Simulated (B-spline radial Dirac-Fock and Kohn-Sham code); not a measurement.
## Atomic astatine: differential elastic cross section for electrons at 30 keV

Method: relativistic (Dirac) partial waves in the static field of the Dirac-Fock atom with Furness-McCarthy exchange, without polarisation or absorption potentials. Computed with a radial atomic solver.

```
θ (°)  dσ/dΩ (Å²/sr)  Sherman function
    0            144             0.000
    1           81.5             0.000
    2           28.1             0.000
    3           11.0             0.000
    5           2.75             0.000
    7           1.02             0.000
   10          0.347             0.000
   15         0.0998            -0.002
   20         0.0425            -0.005
   25         0.0211            -0.005
   30         0.0116             0.002
   40        0.00452             0.036
   50        0.00221             0.082
   60        0.00127             0.097
   70       0.000834             0.052
   80       0.000608            -0.051
   90       0.000487            -0.178
  100       0.000420            -0.287
  110       0.000385            -0.353
  120       0.000369            -0.370
  130       0.000363            -0.346
  140       0.000362            -0.296
  150       0.000364            -0.231
  160       0.000366            -0.157
  170       0.000368            -0.079
  180       0.000369             0.000
```

The total elastic cross section is 0.527 Å², the first transport cross section 0.0101 Å² and the second, weighted with (3/2) sin²θ, 0.0191 Å². The mean deflection is ⟨1 − cos θ⟩ = 0.0192, and 0.46 % of the collisions scatter beyond 90°.

On this grid of angles the cross section has a minimum near 140°.

Phase shifts modulo π (rad) for κ = −1 to −5: -0.554, 1.077, 0.182, -0.421, -0.853.
